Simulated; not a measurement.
Series InH2X: PBE-D4/def2-SVP single points on relaxed structures, gas phase. Core potentials for In, no spin–orbit coupling. Binding counts from free atoms in the multiplicity of their measured ground term, without zero-point energy. The structures are stationary points that may keep the symmetry of their start.

(1) Estimate the order by binding per atom (eV), lowest first.
A. InH2Et (C2H7In) (singlet)
B. InH2(OEt) (C2H7InO) (singlet)
C. InH2(vinyl) (C2H5In) (singlet)
D. InH2(SMe) (CH5InS) (singlet)
E. InH2(nPr) (C3H9In) (singlet)
F. InH2(CH2SiH3) (CH7InSi) (singlet)

(1) F (2.94), D (3.03), A (3.34), C (3.41), B (3.53), E (3.58).

In full:

```tsv
species	atoms	state	geometry	HOMO (eV)	LUMO (eV)	gap (eV)	binding per atom (eV)	point group (within 0.1 Å)
InH2(vinyl) (C2H5In)	8	singlet	PBE-D4/def2-TZVP	-6.36	-2.49	3.88	3.41	Cs
InH2(SMe) (CH5InS)	8	singlet	B3LYP-D4/def2-TZVP	-5.62	-2.18	3.44	3.03	–
InH2Et (C2H7In)	10	singlet	PBE-D4/def2-SVP	-5.89	-2.29	3.60	3.34	–
InH2(CH2SiH3) (CH7InSi)	10	singlet	B3LYP-D4/def2-SVP	-6.42	-2.45	3.97	2.94	–
InH2(OEt) (C2H7InO)	11	singlet	r2SCAN-D4/def2-SVP	-5.68	-2.09	3.59	3.53	–
InH2(NMe2) (C2H8InN)	12	singlet	B3LYP-D4/def2-SVP	-4.71	-1.82	2.90	3.45	C2v
InH2(nPr) (C3H9In)	13	singlet	PBE0-D4/def2-SVP	-5.94	-2.28	3.67	3.58	–
InH2(iPr) (C3H9In)	13	singlet	PBE0-D4/def2-SVP	-5.63	-2.26	3.37	3.58	–
```

The gap (eV) runs from 2.90 (InH2(NMe2)) to 3.97 (InH2(CH2SiH3)).

Run times: 24 of the runs behind this (inputs of 8 to 13 atoms) took 0.45 to 16 s of wall time each (median 3.1 s), on 2 to 4 threads of various Arm Neoverse processors. Among them: PBE-D4/def2-SVP single point (8 runs, 8 to 13 atoms), 0.45 to 1.1 s each on 2 to 4 threads; B3LYP-D4/def2-TZVP relaxation (8 atoms), 16 s on 4 threads. This isn't a like-for-like benchmark. The hosts were shared with other jobs. The program was a development build.
